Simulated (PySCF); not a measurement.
Identify the unknown among the candidates.

All candidates are C3H7NSi2.

| technique | computed result |
| --- | --- |
| UV, strongest line | among the 6 lowest singlet transitions: S2 at 5.37 eV (231 nm, f = 0.051) [TDDFT PBE0/def2-SVPD] |
| 1H NMR | chemical shifts (computed TMS as zero) by class: 14.24 (1 H), 9.15 (1 H), 4.58 (2 H), 4.32 (3 H) ppm [GIAO PBE0/pcSseg-1] |
| Triplet | lowest triplet excitation (Tamm–Dancoff): 3.39 eV [TDA PBE0/def2-SVPD] |
| Dipole | 1.91 D [PBE0/def2-SVPD] |
| UV, first state | lowest singlet excitation: 4.28 eV (289 nm, f = 0.000) [TDDFT PBE0/def2-SVPD] |
| Rotational structure | rotational constants A, B, C: 4.730, 0.888, 0.761 GHz [GFN2-xTB] |
| 13C NMR | chemical shifts (computed TMS as zero) by class: 184.0 (1 C), 118.8 (1 C), 112.5 (1 C) ppm [GIAO PBE0/pcSseg-1] |
| NMR, other nuclei | isotropic shieldings of nuclei other than C and H, by class: -189 (1 N), 429 (1 Si), 448 (1 Si) ppm [GIAO PBE0/pcSseg-1] |
| Polarisability | 97.8 au [PBE0/def2-SVPD] |

Electronic properties: PySCF, gas phase, density fitting. Levels stand in brackets. One conformer (not necessarily the lowest) at the GFN2-xTB geometry, without solvent, vibrations or thermal averaging. Each NMR value is the plain mean over a class of atoms that symmetry, rotation or inversion makes alike.

Question: Which candidate is it?
A. `C=C[SiH2][SiH2]C#N`
B. `N#CC1[SiH2]C[SiH2]1`
C. `[H]/N=C\[SiH2]C#C[SiH3]`
D. `N#C/C([SiH3])=C/[SiH3]`

Answer: C. It is `[H]/N=C\[SiH2]C#C[SiH3]`. Numbering: `[H]/[N:1]=[CH:2]\[SiH2:3][C:4]#[C:5][SiH3:6]`. Its formula, C3H7NSi2, gives 3 degrees of unsaturation: 0 rings and 3 π bonds in the structure found. 3 carbons fall into 3 classes; from least to most shielded: C=N carbon [C2] (184.0 ppm), alkyne carbon [C5] (118.8 ppm), alkyne carbon [C4] (112.5 ppm). Hydrogen classes from least to most shielded: 1 H on a C=N nitrogen, N1 (14.24 ppm), 1 H on a C=N carbon, C2 (9.15 ppm), 2 H on an SiH2 silicon, Si3 (4.58 ppm), 3 H on an SiH3 silicon, Si6 (4.32 ppm). The other shieldings belong to: -189 ppm, C=N nitrogen [N1]; 429 ppm, SiH2 silicon [Si3]; 448 ppm, SiH3 silicon [Si6]. S1 is mainly HOMO→LUMO (weight 0.85); the largest Löwdin shares of the orbital it empties are 0.51 on the C=N nitrogen, 0.19 on the C=N carbon, 0.10 on the SiH2 silicon and 0.07 on the N–H hydrogen, of the orbital it fills 0.29 on the C=N nitrogen, 0.26 on the C=N carbon, 0.14 on the SiH2 silicon and 0.07 on an alkyne carbon. The optimised geometry has point group Cs and is an asymmetric top.

The others, at the same levels:
- `N#CC1[SiH2]C[SiH2]1` fails: its computed 13C shifts are 124.1 (1 C), -1.9 (1 C), -6.5 (1 C) ppm, 1H shifts are 5.07 (2 H), 5.07 (2 H), 1.82 (1 H), 0.86 (1 H), 0.71 (1 H) ppm and rotational constant A is 3.346 GHz (against 4.730 GHz).
- `C=C[SiH2][SiH2]C#N` fails: its computed 13C shifts are 148.3 (1 C), 134.4 (1 C), 122.7 (1 C) ppm, 1H shifts are 6.69 (1 H), 6.66 (1 H), 6.51 (1 H), 4.41 (2 H), 4.29 (2 H) ppm and rotational constant A is 2.915 GHz (against 4.730 GHz).
- `N#C/C([SiH3])=C/[SiH3]` fails: its computed 13C shifts are 171.1 (1 C), 133.9 (1 C), 125.3 (1 C) ppm, 1H shifts are 8.08 (1 H), 4.38 (3 H), 4.26 (3 H) ppm and rotational constant A is 3.257 GHz (against 4.730 GHz).

Each candidate is one conformer, not necessarily the lowest. The conformers computed, where there is a choice (atom-mapped SMILES and torsion angles):
- `[H]/[N:1]=[CH:2]\[SiH2:3][C:4]#[C:5][SiH3:6]`: N1–C2–Si3–C4 0°
- `[CH2:1]=[CH:2][SiH2:3][SiH2:4][C:5]#[N:6]`: C1–C2–Si3–Si4 -11°, C2–Si3–Si4–C5 54°

Wall times with 13 atoms in the input: PBE0/pcSseg-1 NMR shielding (4 runs), 12 to 37 s each; TDDFT PBE0/def2-SVPD, 49 s. They ran on one thread of Arm Neoverse N1 or Arm Neoverse V2 (where recorded). The times give a sense of scale, and aren't a controlled comparison. Some hosts were shared, so the times are rough.
